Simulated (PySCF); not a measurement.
Induced dipoles and field energies

Species: C4H8SSi2.
Geometry (GFN2-xTB, Å), atoms numbered from 1 in this order:
```xyz
15
C4H8SSi2 angstrom
C     -3.345    1.722    0.676
C     -2.787    0.843    0.074
Si    -1.921   -0.506   -0.847
C     -0.078   -0.349   -0.518
C      0.454    0.579    0.265
S      2.145    0.834    0.655
Si     3.215   -0.710   -0.395
H     -3.832    2.492    1.203
H     -2.408   -1.805   -0.363
H     -2.190   -0.350   -2.283
H      0.574   -1.067   -1.003
H     -0.161    1.313    0.766
H      2.991   -0.551   -1.828
H      4.586   -0.429   -0.010
H      2.751   -2.008    0.080
```

Level: CAM-B3LYP/def2-SVPD (PySCF); nuclei fixed, core orbitals frozen in the response. Permanent dipole (0.285, -0.635, -0.447) D (1 au = 2.5417 D). Static polarisability (au):

```
x   154.42  -8.05   1.98
y    -8.05 110.66  17.70
z     1.98  17.70 100.00
```

Only the terms in μ and α are kept: μ(F) = μ + αF and ΔE = −μ·F − ½ F·αF.

(1) Apply 0.002 au along ±x, ±y and ±z in turn. Tabulate induced and total dipoles and both energy terms.

(2) For the field (0.0006, 0.0020, -0.0016) au, what is the induced dipole, and what angle does it make with the field?

(3) At what field along the permanent dipole would the induced dipole along it equal the permanent one, in this linear picture?

(4) What field makes μF equal to kT at 298 K?

(5) A unit point charge sits 20 Å away. Estimate the induction energy −αe²/2R⁴ with the mean polarisability, treating the molecule as a point.

Results:

(1) 
```csv
field along,induced x (D),induced y (D),induced z (D),total size (D),−μ·F (kJ/mol),−½F·αF (kJ/mol)
+x,0.785,-0.041,0.010,1.339,-0.589,-0.811
−x,-0.785,0.041,-0.010,0.901,+0.589,-0.811
+y,-0.041,0.563,0.090,0.439,+1.312,-0.581
−y,0.041,-0.563,-0.090,1.352,-1.312,-0.581
+z,0.010,0.090,0.508,0.623,+0.923,-0.525
−z,-0.010,-0.090,-0.508,1.230,-0.923,-0.525
```

(2) αF = (0.187, 0.478, -0.314) D, at 7.1° to the field. The polarisability along this direction, F·αF/F², is 89.28 au, against a mean of 121.70 au.

(3) The polarisability along the dipole is 130.95 au, so F = 0.3254 au / 130.95 au = 0.0025 au = 0.13 V/Å; higher-order terms are ignored.

(4) kT = 0.9437 × 10⁻³ Eh, so F = 0.0029 au = 14.9 MV/cm.

(5) R = 37.79 bohr, so the energy is −121.7/(2 × 37.79⁴) Eh = -0.0783 kJ/mol. The charge–dipole term at its most favourable orientation, −μe/R², is -0.598 kJ/mol.

One conformer (not necessarily the lowest) at the GFN2-xTB geometry, without solvent, vibrations or thermal averaging.

The TDDFT CAM-B3LYP/def2-SVPD run behind this (15 atoms in its input) needed 97 s on one thread of Arm Neoverse V1, with a peak memory of 1 GiB. The host was shared, so the time is rough.
